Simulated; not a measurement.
Results of a calculation; reference values are marked as such.
Question: Valence configurations of Rg (all share [Rn]). Code: a radial shooting solver on a logarithmic mesh with Libxc functionals. Model: Dirac Kohn-Sham, PBE, spin-unpolarised, spherical densities, finite nucleus; open shells fill j = l - 1/2 first; Fermi nuclear charge, rms radius 6.05 fm (estimated from 0.836 A^(1/3) + 0.57 fm). Order these by energy: 5f14 6d9 7s0.5 7p1.5; 5f14 6d9.5 7s1.5; 5f14 6d10 7s1; 5f14 6d10 7s0.5 7p0.5; 5f14 6d9 7s2; 5f13 6d10 7s1 7p1; 5f14 6d8 7s1.5 7p1.5; 5f14 6d9 7s1 7p1; 5f13 6d10 7s2; 5f12 6d10 7s1 7p2.

Answer: From the lowest, in eV above it: 5f14 6d9 7s2 0.000; 5f14 6d9.5 7s1.5 1.345; 5f14 6d10 7s1 2.775; 5f14 6d10 7s0.5 7p0.5 5.819; 5f14 6d9 7s1 7p1 6.363; 5f14 6d8 7s1.5 7p1.5 7.554; 5f14 6d9 7s0.5 7p1.5 9.621; 5f13 6d10 7s2 57.567; 5f13 6d10 7s1 7p1 64.107; 5f12 6d10 7s1 7p2 133.67. A standard periodic table (an extrapolation for this element) lists [Rn] 5f14 6d10 7s1 as the ground configuration; this level of theory puts 5f14 6d9 7s2 lower, by 2.775 eV. The energies are those of spherical spin-averaged densities, not of single terms.

Time and hardware: 10 timed runs behind this took 0.27 to 0.3 s of wall time each (median 0.29 s), on one thread (processor not recorded).
